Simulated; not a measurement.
Ideal-gas functions of ClH5OSi2, SMILES `O[SiH2][SiH2]Cl` at 600 K and 1 bar, from a frequency run at PBE0-D4/def2-TZVP.

Molar mass 112.66 g/mol, point group C1 (symmetry number 1), electronic degeneracy 1, moments of inertia 94.239, 268.739, 337.93 u Å². Harmonic wavenumbers (cm⁻¹, unscaled): 44, 94, 201, 277, 402, 413, 531, 559, 679, 714, 793, 824, 882, 919, 934, 956, 2196, 2222, 2234, 2240, 3898.

Use S(trans) = R[1.5 ln M + 2.5 ln T − 1.1517]; rotational temperatures θ = 24.2544 K / I; S(rot) = R[ln(√π/σ · √(T³/θAθBθC)) + 1.5]; for each mode x = 1.438777 ν̃/T, S = R[x/(eˣ − 1) − ln(1 − e⁻ˣ)] and H = RT x/(eˣ − 1); 1 cm⁻¹ = 0.0119627 kJ/mol; R = 8.31446 J/(mol·K).

Task: By hand: the entropy, in J/(mol·K).

Result: Translation 182.3. Rotation: θ = 0.2574, 0.0903, 0.0718 K, giving 123.6. Vibration, mode by mode: 27.02, 20.72, 14.46, 11.87, 8.93, 8.73, 6.85, 6.47, 5.12, 4.79, 4.12, 3.88, 3.48, 3.25, 3.16, 3.03, 0.27, 0.26, 0.25, 0.25, 0.01, in all 136.9. Electronic 0.0. Sum 442.8 J/(mol·K).

Task: By hand: H − E and G − E in kJ/mol, counted from the electronic energy.

Result: Zero-point energy ½ × 22012 × 0.0119627 = 131.7; thermal vibration 40.4; translation, rotation and pV give 4 RT = 20.0. H − E = 192.1 kJ/mol, and G − E = 192.1 − 600 × 442.8/1000 = -73.6 kJ/mol.

Vibration gives 31 % of the entropy, 47.7 J/(mol·K) of it from the modes under 150 cm⁻¹: soft modes count most, and the harmonic formula is weakest for them. The sum counts one conformer and one mirror image; others add a mixing term.

Wall times of runs on this molecule (9 atoms): PBE0-D4/def2-TZVP relaxation, 32 s; PBE0-D4/def2-TZVP vibrational analysis, 93 s. They ran on 2 threads (processor not recorded). The program was a development build.
